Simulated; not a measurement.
Starting geometry of a relaxation: [Al(OH)3]+, ligands placed rigidly round Al1: trigonal pyramidal.

```xyz
7

Al     0.0611    -0.0872     0.9397
O      1.4701    -0.0872     0.0592
H      1.6667     0.0030    -0.8627
O     -0.6422     1.1309     0.0608
H     -0.3990     2.0052    -0.2137
O     -0.6418    -1.3045     0.0613
H     -1.5150    -1.6602    -0.0447
```
Charge +1, spin multiplicity 2.

Level of theory: PBE/def2-TZVP, unrestricted.

After 16 energy evaluations the energy has fallen by 2.23 eV and the intended bonds are there, in a shape that is trigonal planar. The end point (Cs): minimum.

Final geometry:
```xyz
7

Al    -0.0020     0.0000    -0.0320
O      1.6814    -0.2220    -0.0068
H      2.4056    -0.3421    -0.6464
O     -0.6279     1.5669    -0.1756
H     -0.9455     2.2966     0.3838
O     -1.0117    -1.3593    -0.0659
H     -1.5000    -1.9401     0.5428
```

At the end point <S²> = 0.75. Bonds are judged by distance (1.2 times the sum of covalent radii, 1.32 for bridging hydrogen, 1.5 where pieces are held stiffly; atoms across a flat four-ring of two O, N, S or halogen bridges, and doubly bridged s-block atoms, are not joined).
